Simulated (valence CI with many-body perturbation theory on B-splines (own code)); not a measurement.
Ts⁷⁷⁺: E2, M1 decay

Method: configuration interaction combined with many-body perturbation theory (CI+MBPT): four valence electrons over a frozen Dirac-Fock core [Kr], a basis of 9 s, 9 p, 10 d, 8 f, 5 g, 3 h, 1 i functions for each j, with the one-electron correlation potential Σ1, the two-electron term Σ2, the three-electron term Σ3, Breit, model QED; selected CI, second order for the rest (own B-spline code, finite nucleus).

The last digits are not significant, and no measured levels were compared; by estimate large intervals hold to a few tenths of a per cent, small ones and those within an open d or f shell to about a per cent. The list stops below the first excitations out of the core. Only levels of the ground parity were solved; by the run's estimate the other parity begins above the list, which can be wrong where configurations are misplaced. The start configuration was taken from a lighter ion of the sequence.

Lines 1 to 5 of 5 in falling wavelength, among levels below 2187400 cm⁻¹, chosen from the decays that carry over 1 % of a level's rate. Wavelengths and rates use the calculated energies. Electric multipoles are in the length gauge, E1 and E2 with the static RPA response of the core. Weak lines are less certain than strong ones. Lines between different terms over intervals too small for the method are left out, as are lines whose strength nearly cancels. Branching is blank where the lifetime is uncertain.

Levels are named by their leading jj configuration (3d3/2^4 stands for four electrons in 3d with j = 3/2), which in mixed levels can hold well under half, so a name can repeat and another be missing.

| λ vac (Å) | Upper | Lower | Type | A (s⁻¹) | Branch % |
| --- | --- | --- | --- | --- | --- |
| 6240 | (4d3/2^3 4d5/2) J=3 | (4d3/2^3 4d5/2) J=2 | M1 | 3.17e+01 |  |
| 2349 | (4d3/2^3 4d5/2) J=3 | (4d3/2^3 4d5/2) J=4 | M1 | 4.60e+02 |  |
| 999.6 | (4d3/2^3 4d5/2) J=2 | (4d3/2^3 4d5/2) J=1 | M1 | 8.42e+03 | 3.3 |
| 65.18 | (4d3/2^3 4d5/2) J=1 | (4d3/2^4) J=0 | M1 | 7.95e+07 | 100.0 |
| 61.19 | (4d3/2^3 4d5/2) J=2 | (4d3/2^4) J=0 | E2 | 2.46e+05 | 96.7 |

Time and hardware: the calculation behind this needed 71 s (wall time) on one thread of Arm Neoverse V1. The host was shared with other jobs, which can slow a run.
